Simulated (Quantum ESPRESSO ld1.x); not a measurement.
Values are calculated unless marked as measured or tabulated.
The protactinium ion Pa4+, 87 electrons, occupied as [Rn] 5f1 (the NIST ground configuration). Level of theory: Dirac Kohn-Sham, PBE, spin-unpolarised, spherical densities, point nucleus; open shells fill j = l - 1/2 first (ld1.x of Quantum ESPRESSO 7.5).

Normalised radial functions P(r) = r R(r) (large component), r in bohr:

r            5d3/2    5d5/2
0.0005515   0.0000   0.0000
0.0007474   0.0000   0.0000
0.001013    0.0001   0.0000
0.001362    0.0001   0.0000
0.001846    0.0003   0.0001
0.002502    0.0005   0.0002
0.00339     0.0010   0.0004
0.004558    0.0020   0.0010
0.006177    0.0041   0.0024
0.008372    0.0083   0.0054
0.01135     0.0170   0.0121
0.01538     0.0343   0.0261
0.02067     0.0660   0.0531
0.02802     0.1232   0.1041
0.03797     0.2145   0.1891
0.05146     0.3365   0.3081
0.06919     0.4489   0.4268
0.09377     0.4681   0.4673
0.1271      0.2711   0.3034
0.1722     -0.1650  -0.1084
0.2334     -0.6035  -0.5616
0.3138     -0.6195  -0.6352
0.4253     -0.0177  -0.0945
0.5765      0.8237   0.7414
0.7812      1.2371   1.2092
1.05        1.0074   1.0343
1.424       0.5055   0.5455
1.929       0.1540   0.1760
2.615       0.0256   0.0315
3.544       0.0020   0.0026
4.764       0.0001   0.0001
6.457       0.0000   0.0000

5d3/2: eigenvalue -134.52 eV, 2 radial nodes at r = 0.156, 0.428 bohr, <r> = 0.888 bohr, 90 % of the charge inside 1.29 bohr. 5d5/2: eigenvalue -127.05 eV, 2 radial nodes at r = 0.161, 0.441 bohr, <r> = 0.916 bohr, 90 % of the charge inside 1.33 bohr.

Time and hardware: the calculation behind this took 1.4 s (wall time) on one thread of Intel Xeon at 2.6 GHz. The host was shared with other jobs, which can slow a run.
